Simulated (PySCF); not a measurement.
Gas-phase reaction: 4 CH2FCF3 + C4H8 (1-butene) ⇌ 4 C2HF3 + 4 CH3F

Energies from PySCF (xtb for GFN2), thermal terms from the rigid-rotor harmonic-oscillator model, ideal gas at 1 bar. S°(298 K) at PBE0/def2-TZVP differs from the NASA 1993 table for C4H8 (1-butene) (-15 J/mol/K); whether the harmonic model or the table's entry is off was not settled. † marks an energy on the PBE0/def2-TZVP geometry and frequencies; other levels use their own. CCSD(T) freezes the core. 6-31G* has spherical d functions here. All species are closed-shell singlets. B3LYP is the form with VWN-RPA correlation. CCSD(T) isn't extrapolated to the basis-set limit. The harmonic model lacks anharmonicity and excited electronic states, which grow with temperature; levels with a mode under 35 cm⁻¹ are left out. Internal rotation in CH2FCF3, C4H8 (1-butene) is treated as a harmonic vibration of one conformer, which makes the entropy rough.

```csv
level,"ΔE electronic, kJ","ΔH°(298 K), kJ","ΔS°(298 K), J/K","ΔG°(600 K), kJ"
B3LYP/6-31G*,727,699,499,400
B3LYP/def2-TZVP†,622,597,500,298
BLYP/def2-TZVP†,544,518,500,219
CCSD(T)/def2-SVP†,791,765,500,466
GFN2-xTB,453,429,482,142
HF/def2-TZVP†,718,693,500,394
PBE/def2-SVP,725,698,499,400
PBE0/def2-QZVP†,701,676,500,377
r2SCAN/def2-TZVP†,729,703,500,405
LDA/def2-TZVP†,794,768,500,469
```
ΔH° is lowest at GFN2-xTB and highest at LDA/def2-TZVP†. No reference value is set beside these.
